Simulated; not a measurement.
Pa58+, configuration [Ar] 3d10 4s2 4p3. Method: scalar-relativistic Kohn-Sham, exchange-only LDA, spin-polarised, spherical densities, point nucleus; open shells are filled with parallel spins first (spin-orbit coupling, left out, can overturn this in heavy ions); computed with a radial shooting solver on a logarithmic mesh with Libxc functionals.

Normalised radial functions P(r) = r R(r), r in bohr:

r	4p up	4p down
0.0008839	0.0102	0.0102
0.001124	0.0149	0.0149
0.001417	0.0216	0.0217
0.001802	0.0317	0.0318
0.00229	0.0464	0.0465
0.002888	0.0669	0.0669
0.003672	0.0971	0.0972
0.004668	0.1400	0.1401
0.005886	0.1976	0.1977
0.007483	0.2783	0.2785
0.009437	0.3806	0.3809
0.012	0.5128	0.5132
0.01525	0.6665	0.6671
0.01923	0.8189	0.8196
0.02445	0.9448	0.9456
0.03108	0.9787	0.9795
0.0392	0.8508	0.8513
0.04983	0.4854	0.4854
0.06284	-0.0963	-0.0970
0.07989	-0.8039	-0.8052
0.1016	-1.3134	-1.3144
0.1281	-1.2503	-1.2496
0.1628	-0.4128	-0.4092
0.2053	0.8747	0.8803
0.261	1.9534	1.9557
0.3318	2.0962	2.0934
0.4185	1.4163	1.4148
0.532	0.5835	0.5851
0.6763	0.1369	0.1383
0.8529	0.0176	0.0180

4p up: eigenvalue -3765.5 eV, 2 radial nodes at r = 0.0607, 0.176 bohr, <r> = 0.305 bohr, 90 % of the charge inside 0.435 bohr. 4p down (empty): eigenvalue -3746.0 eV, 2 radial nodes at r = 0.0607, 0.176 bohr, <r> = 0.305 bohr, 90 % of the charge inside 0.435 bohr.

The run behind this took 0.18 s (wall time) on one thread (processor not recorded).
